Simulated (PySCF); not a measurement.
C$_{4}$H$_{12}$Al$_{2}$F$_{2}$, triplet, geometry from GFN2-xTB of the parent state (such geometries of metal compounds can be far from the true shape) (a higher spin typed on purpose: for a closed-shell molecule this is an excited state) (in this run its highest filled SCF level lies above zero, so its values depend strongly on the basis, on diffuse functions most of all); B3LYP/STO-3G (PySCF).

Input for PySCF:
```python
from pyscf import gto, scf, dft

mol = gto.M(
    atom='''
Al    1.439670   -0.013625    0.019492
Al   -1.439209    0.013109   -0.019036
F     0.011852    1.166858    0.004279
C     2.186343   -0.026599    1.855478
H     1.907402   -0.917632    2.427831
H     1.870605    0.833356    2.455638
H     3.278521   -0.003649    1.833993
C     2.151819   -0.014332   -1.830677
H     2.837957   -0.844466   -2.018567
H     2.710634    0.895459   -2.067418
H     1.353767   -0.092715   -2.578612
F    -0.011747   -1.167244    0.001135
C    -2.159991    0.020464    1.827635
H    -2.815573   -0.831475    2.027290
H    -2.753953    0.912514    2.044904
H    -1.363778   -0.015084    2.580741
C    -2.178706    0.021340   -1.858001
H    -1.963343   -0.898479   -2.411825
H    -1.799472    0.844376   -2.473083
H    -3.266493    0.122737   -1.842145
''',
    basis='sto-3g',
    charge=0,
    spin=2,
    verbose=4,
)

mf = dft.UKS(mol)
mf.xc = 'b3lyp'
mf.kernel()
```

It wrote (shortened):

```
PySCF version 2.14.0

[INPUT] verbose = 4
[INPUT] num. atoms = 20
[INPUT] num. electrons = 80
[INPUT] charge = 0
[INPUT] spin (= nelec alpha-beta = 2S) = 2
[INPUT] symmetry False subgroup None
[INPUT] Mole.unit = angstrom
[INPUT] Symbol           X                Y                Z      unit          X                Y                Z       unit  Magmom
[INPUT]  1 Al     1.439670000000  -0.013625000000   0.019492000000 AA    2.720582009753  -0.025747518447   0.036834541620 Bohr   0.0
[INPUT]  2 Al    -1.439209000000   0.013109000000  -0.019036000000 AA   -2.719710846009   0.024772419767  -0.035972826507 Bohr   0.0
[INPUT]  3 F      0.011852000000   1.166858000000   0.004279000000 AA    0.022397034028   2.205042046258   0.008086138087 Bohr   0.0
[INPUT]  4 C      2.186343000000  -0.026599000000   1.855478000000 AA    4.131589484360  -0.050264825187   3.506345250156 Bohr   0.0
[INPUT]  5 H      1.907402000000  -0.917632000000   2.427831000000 AA    3.604467389448  -1.734073163137   4.587935666729 Bohr   0.0
[INPUT]  6 H      1.870605000000   0.833356000000   2.455638000000 AA    3.534931137242   1.574814604263   4.640483281075 Bohr   0.0
[INPUT]  7 H      3.278521000000  -0.003649000000   1.833993000000 AA    6.195506783635  -0.006895610629   3.465744484369 Bohr   0.0
[INPUT]  8 C      2.151819000000  -0.014332000000  -1.830677000000 AA    4.066348579635  -0.027083554817  -3.459478152540 Bohr   0.0
[INPUT]  9 H      2.837957000000  -0.844466000000  -2.018567000000 AA    5.362961483292  -1.595809461507  -3.814538794085 Bohr   0.0
[INPUT] 10 H      2.710634000000   0.895459000000  -2.067418000000 AA    5.122355883934   1.692172265777  -3.906853804996 Bohr   0.0
[INPUT] 11 H      1.353767000000  -0.092715000000  -2.578612000000 AA    2.558248866474  -0.175205957639  -4.872870461517 Bohr   0.0
[INPUT] 12 F     -0.011747000000  -1.167244000000   0.001135000000 AA   -0.022198612785  -2.205771480542   0.002144839151 Bohr   0.0
[INPUT] 13 C     -2.159991000000   0.020464000000   1.827635000000 AA   -4.081791421525   0.038671355413   3.453729605669 Bohr   0.0
[INPUT] 14 H     -2.815573000000  -0.831475000000   2.027290000000 AA   -5.320661853720  -1.571260029423   3.831022875070 Bohr   0.0
[INPUT] 15 H     -2.753953000000   0.912514000000   2.044904000000 AA   -5.204216929924   1.724401544831   3.864308511028 Bohr   0.0
[INPUT] 16 H     -1.363778000000  -0.015084000000   2.580741000000 AA   -2.577166914707  -0.028504628863   4.876893688436 Bohr   0.0
[INPUT] 17 C     -2.178706000000   0.021340000000  -1.858001000000 AA   -4.117157645947   0.040326755498  -3.511113029168 Bohr   0.0
[INPUT] 18 H     -1.963343000000  -0.898479000000  -2.411825000000 AA   -3.710180558582  -1.697879238673  -4.557688710379 Bohr   0.0
[INPUT] 19 H     -1.799472000000   0.844376000000  -2.473083000000 AA   -3.400509248823   1.595639386156  -4.673449553318 Bohr   0.0
[INPUT] 20 H     -3.266493000000   0.122737000000  -1.842145000000 AA   -6.172777157809   0.231939315351  -3.481149531737 Bohr   0.0

nuclear repulsion = 557.850601689879
number of shells = 40
number of NR pGTOs = 180
number of NR cGTOs = 60
basis = sto-3g
ecp = {}

******** <class 'pyscf.dft.uks.UKS'> ********
method = UKS
initial guess = minao
damping factor = 0
level_shift factor = 0
DIIS = <class 'pyscf.scf.diis.CDIIS'>
diis_start_cycle = 1
diis_space = 8
diis_damp = 0
SCF conv_tol = 1e-09
SCF conv_tol_grad = None
SCF max_cycles = 50
direct_scf = True
direct_scf_tol = 1e-13
number electrons alpha = 41  beta = 39
XC library pyscf.dft.libxc version 7.1.2
    S. Lehtola, C. Steigemann, M. J. T. Oliveira, and M. A. L. Marques,  SoftwareX 7, 1–5 (2018)
XC functionals = b3lyp
    P. J. Stephens, F. J. Devlin, C. F. Chabalowski, and M. J. Frisch,  J. Phys. Chem. 98, 11623 (1994)
radial grids:
    Treutler-Ahlrichs [JCP 102, 346 (1995); DOI:10.1063/1.469408] (M4) radial grids

becke partition: Becke, JCP 88, 2547 (1988); DOI:10.1063/1.454033
pruning grids: <function nwchem_prune>
grids dens level: 3
symmetrized grids: False
atomic radii adjust function: <function treutler_atomic_radii_adjust>
small_rho_cutoff = 0
Set gradient conv threshold to 3.16228e-05
tot grids = 241056
init E= -833.482491403038

cycle= 1 E= -833.311123546659  delta_E= 0.171  |g|= 0.493  |ddm|= 3.83

cycle= 2 E= -832.987522026793  delta_E= 0.324  |g|= 0.824  |ddm|=  2.2

cycle= 3 E= -833.47999467328  delta_E= -0.492  |g|= 0.23  |ddm|= 1.88

cycle= 4 E= -833.525491107421  delta_E= -0.0455  |g|= 0.0197  |ddm|= 0.51

cycle= 5 E= -833.524410118441  delta_E= 0.00108  |g|= 0.0431  |ddm|= 0.203

cycle= 6 E= -833.525794741067  delta_E= -0.00138  |g|= 0.0241  |ddm|= 0.205

cycle= 7 E= -833.526322204402  delta_E= -0.000527  |g|= 0.00374  |ddm|= 0.0713

cycle= 8 E= -833.526327025335  delta_E= -4.82e-06  |g|= 0.003  |ddm|= 0.013

cycle= 9 E= -833.526334317887  delta_E= -7.29e-06  |g|= 0.000622  |ddm|= 0.00782

cycle= 10 E= -833.526334731654  delta_E= -4.14e-07  |g|= 0.000352  |ddm|= 0.00319

cycle= 11 E= -833.526334984526  delta_E= -2.53e-07  |g|= 0.000147  |ddm|= 0.00238

cycle= 12 E= -833.526335333968  delta_E= -3.49e-07  |g|= 0.000162  |ddm|= 0.00385

cycle= 13 E= -833.526334907802  delta_E= 4.26e-07  |g|= 0.000127  |ddm|= 0.00499

cycle= 14 E= -833.526334595293  delta_E= 3.13e-07  |g|= 0.000123  |ddm|= 0.00568

cycle= 15 E= -833.52633453381  delta_E= 6.15e-08  |g|= 0.000193  |ddm|= 0.00242

cycle= 16 E= -833.526334534682  delta_E= -8.72e-10  |g|= 2.88e-05  |ddm|= 0.00285

Extra cycle  E= -833.526334539497  delta_E= -4.82e-09  |g|= 5.06e-05  |ddm|= 0.000664
converged SCF energy = -833.526334539497  <S^2> = 2.0052552  2S+1 = 3.0035014
```
